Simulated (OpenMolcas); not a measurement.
**Au3+ in a ligand field**

Au3+ with 6 ligands (cyanide (C-bound)) in octahedral coordination (Oh) at 2.23 Å. A charge of +0.5 e stands 2.8 Å behind each ligand. Ligand basis ANO-RCC-VDZP.

```json
{
  "Program": "OpenMolcas",
  "Method": "SS-CASPT2, IPEA 0.25 Eh, imaginary shift 0.1 Eh (closed shells correlated: 5s 5p and the ligand valence shells)",
  "Basis": "ANO-RCC-VTZP [8s7p5d3f1g]",
  "Scalar Hamiltonian": "DKH2, point nucleus",
  "Active space": "8 electrons in 5 orbitals (5d)",
  "State averaging": "2S+1 = 3 even, 10 roots; 2S+1 = 1 even, 15 roots",
  "Spin-orbit coupling": "RASSI with atomic mean-field integrals over the reference wave functions"
}
```

The lowest spin-free states (labels of O, the rotations of Oh), above the lowest:

```tsv
State	Degeneracy	E (cm-1)
3A2	1	0
1E	2	3810
2S+1 = 1	1	9970
3T2	3	41930
2S+1 = 1	3	44210
2S+1 = 1	3	45830
3T1	3	46610
3T1	3	86570
2S+1 = 1	3	90220
1E	2	90280
2S+1 = 1	1	101140
```

The lowest levels with spin-orbit coupling:

```json
{"E (cm-1)": "0", "Degeneracy": "3", "2S+1": "3"}
{"E (cm-1)": "3760", "Degeneracy": "2", "2S+1": "1"}
{"E (cm-1)": "9980", "Degeneracy": "1", "2S+1": "1"}
{"E (cm-1)": "38980", "Degeneracy": "3", "2S+1": "3 (82 %)"}
{"E (cm-1)": "39000", "Degeneracy": "2", "2S+1": "3"}
{"E (cm-1)": "40510", "Degeneracy": "3", "2S+1": "3 (65 %)"}
{"E (cm-1)": "45650", "Degeneracy": "1", "2S+1": "3"}
{"E (cm-1)": "46880", "Degeneracy": "3", "2S+1": "3 (54 %)"}
{"E (cm-1)": "48030", "Degeneracy": "3", "2S+1": "1 (55 %)"}
{"E (cm-1)": "49200", "Degeneracy": "3", "2S+1": "3 (81 %)"}
{"E (cm-1)": "49210", "Degeneracy": "1", "2S+1": "3"}
{"E (cm-1)": "49710", "Degeneracy": "2", "2S+1": "3"}
{"E (cm-1)": "50010", "Degeneracy": "3", "2S+1": "3 (73 %)"}
{"E (cm-1)": "81750", "Degeneracy": "1", "2S+1": "3 (87 %)"}
{"E (cm-1)": "86590", "Degeneracy": "3", "2S+1": "3"}
{"E (cm-1)": "87840", "Degeneracy": "3", "2S+1": "3 (58 %)"}
{"E (cm-1)": "88460", "Degeneracy": "2", "2S+1": "3 (64 %)"}
{"E (cm-1)": "94670", "Degeneracy": "2", "2S+1": "1 (62 %)"}
{"E (cm-1)": "95230", "Degeneracy": "3", "2S+1": "1 (58 %)"}
{"E (cm-1)": "106030", "Degeneracy": "1", "2S+1": "1 (86 %)"}
```

Powder χT (cm3 K/mol): 1.21 at 2 K, 1.21 at 10 K, 1.21 at 50 K, 1.21 at 100 K, 1.22 at 200 K, 1.22 at 300 K. The effective moment at 300 K is 2.828 √(χT) = 3.12 μB.

The lowest level has 2S+1 = 3, for which the spin-only value is χT = S(S+1) / 2 = 1.000 cm3 K/mol (g = 2). The computed 1.218 at 300 K differs by +0.218, through orbital momentum, spin-orbit coupling and any other state in reach.

Roots that are degenerate in the reference are averaged as groups; the widest CASPT2 spread within a group is 1100 cm-1 (the 3-fold group of multiplicity 1 near 44200 cm-1 above the lowest state of its run). Shifts and gaps below about the spread of the groups concerned are not significant. Over all roots computed the reference weight is 0.52 to 0.55; a low but even weight reflects the number of correlated electrons. Real 4d8 and 5d8 ions are as a rule square planar and diamagnetic. The least metal-like active orbital is 69 % on the metal (Löwdin) and no ligand orbital is active, so the numbers are rough. Ligand-to-metal charge-transfer states are missing. With cyanide B can be far above the real value. With no ligand orbital active B as a rule stays too high, so bands that hang on it stand too high and its fall with covalency is understated. With one d shell and no ligand orbital active, 10Dq can be off by a tenth or more. No π* orbital is active, which lowers the field, and the bond length is a model value, so 10Dq can be off either way by tens of per cent, and charge-transfer states below the high d-d states are missing. No measured value stands beside these numbers; the geometry is a model, was not optimised and need not be the one that this ion takes.

The OpenMolcas run behind this (13 atoms in its input) took 8.5 min of wall time on one thread of Arm Neoverse V1. Launch command: `OMP_NUM_THREADS=1 MOLCAS_MEM=2457 MOLCAS_PROJECT=a pymolcas a.inp > a.log`. The host was shared, so the time is rough.
